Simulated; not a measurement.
Reactions of C₃H₁₀AlN (`C[CH](C)[AlH][NH2]`).

Gas-phase electronic energies from the program, PBE0-D4/def2-TZVP geometries. CCSD(T)/CBS adds triple-zeta CCSD(T) − MP2 to the extrapolated MP2 energy (def2 sets, frozen cores). This one scheme is used for every species. Functionals use def2-TZVPP. Elements past krypton have def2 core potentials. For Br, Sb outer-core shells are correlated without core-valence functions, which leaves a few kJ/mol of doubt a bond. Scalar relativity is left out up to krypton. One conformer a species, not always the lowest. Close contacts that the SMILES don't draw, and that count in the energies: H···B 1.32 Å in `CB[BH][AlH][NH2]`.

```tsv
reaction	CCSD(T)/CBS(def2) (kJ/mol)
`C[CH](C)[AlH][NH2]` + `S=[CH][SbH2]` → `[NH2][AlH][CH]=S` + `C[CH](C)[SbH2]`	-26
`C[CH](C)[AlH][NH2]` + `[SiH2]1[SiH2]S1` → `[NH2][AlH][SiH]1[SiH2]S1` + propane	?
`C[CH](C)[AlH][NH2]` + `CNCCN` → `CN[CH2][AlH][NH2]` + `CC(C)CN`	?
`C[CH](C)[AlH][NH2]` + HBr → `[NH2][AlH][Br]` + propane	-195
`C[CH](C)[AlH][NH2]` + `CBBOC` → `CB[BH][AlH][NH2]` + `COC(C)C`	116
`C[CH](C)[AlH][NH2]` + H₂ → propane + `[NH2][AlH2]`	-43
`C[CH](C)[AlH][NH2]` + `CC(N)O` → `C[CH](C)[AlH][OH]` + `CC(N)N`	?
`C[CH](C)[AlH][NH2]` + `C[CH2][Al]([OH])[SH]` → `C[CH](C)[AlH][SH]` + `C[CH2][Al]([NH2])[OH]`	1
`C[CH](C)[AlH][NH2]` + ethanol → `C[CH2][Al]([NH2])[CH](C)C` + H₂O	-73
`C[CH](C)[AlH][NH2]` + `C=N` → `N=[CH][AlH][NH2]` + propane	-15
```

Task: Fill in the missing values. (Best estimate.)

Result: the program gave: `C[CH](C)[AlH][NH2]` + `[SiH2]1[SiH2]S1` → `[NH2][AlH][SiH]1[SiH2]S1` + propane: -53.9 kJ/mol; `C[CH](C)[AlH][NH2]` + `CNCCN` → `CN[CH2][AlH][NH2]` + `CC(C)CN`: -3.7 kJ/mol; `C[CH](C)[AlH][NH2]` + `CC(N)O` → `C[CH](C)[AlH][OH]` + `CC(N)N`: -42.3 kJ/mol.

Largest T1 diagnostic: 0.017, for `S=[CH][SbH2]`.

Wall-clock times of runs on species here (2 to 21 atoms): PBE0-D4/def2-TZVPP single point (28 runs), 0.05 to 31 s each on 2 to 4 threads, plus one NVIDIA H100 GPU for 3 of the runs; PBE0-D4/def2-TZVP vibrational analysis (25 runs), 0.15 s to 4.6 min each on 2 to 4 threads, plus one NVIDIA H100 GPU for 2 of the runs. They ran on various AMD EPYC, Arm Neoverse and Intel Xeon processors (where recorded). Some hosts and some GPUs were shared, so the times are rough. The program was a development build.
